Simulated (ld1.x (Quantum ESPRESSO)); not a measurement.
## PBE PAW dataset for tellurium (Te), scalar-relativistic all-electron reference.

```json
{
 "Element": "Te",
 "Generator": "ld1.x (Quantum ESPRESSO) 7.5",
 "Type": "PAW",
 "Functional": "PBE",
 "Relativity": "scalar-relativistic",
 "Frozen core": "[Ar] 3d10",
 "Valence charge": "24",
 "Reference configuration": "4s2 4p6 4d10 5s1.75 5p4.25",
 "Partial waves": "4s (bound): rcut 1.05, rcutus 1.25 bohr; 5s (bound): rcut 1.05, rcutus 1.25 bohr; 4p (bound): rcut 1.40, rcutus 1.75 bohr; 5p (bound): rcut 1.40, rcutus 1.75 bohr; 4d (bound): rcut 0.75, rcutus 0.95 bohr; 4d channel at -2.7 Ry: rcut 0.75, rcutus 0.95 bohr",
 "Local potential": "all-electron potential smoothed inside 1.25 bohr (lloc = -1)",
 "Core correction": "Bessel-smoothed model core, default radius (core density twice the valence density)",
 "Augmentation charge": "PSQ, inside the norm-conserving radii"
}
```

All-electron outer shells of the reference configuration (PBE, scalar-relativistic, ld1.x):

```
shell  level (eV)  outermost node (bohr)  outermost maximum (bohr)
   3p     -804.27                   0.13                      0.29
   3d     -560.42                      –                      0.24
   4s     -164.75                   0.38                      0.70
   4p     -114.77                   0.38                      0.74
   4d      -42.00                   0.36                      0.81
   5s      -15.30                   0.91                      1.80
   5p       -6.09                   1.00                      2.17
```

Q: Is a potential produced?

A: No. ld1.x (Quantum ESPRESSO) 7.5 stopped with "run_pseudo: Errors in PS-KS equation": the pseudo-atom solver did not find the valence states with the expected number of nodes, which is the usual sign of a ghost state. Before that it printed "Warning: n=3, l=1 expected 1 nodes, found 0".

Cost: the calculation behind this lasted 1.9 s of wall time on one thread (processor not recorded).
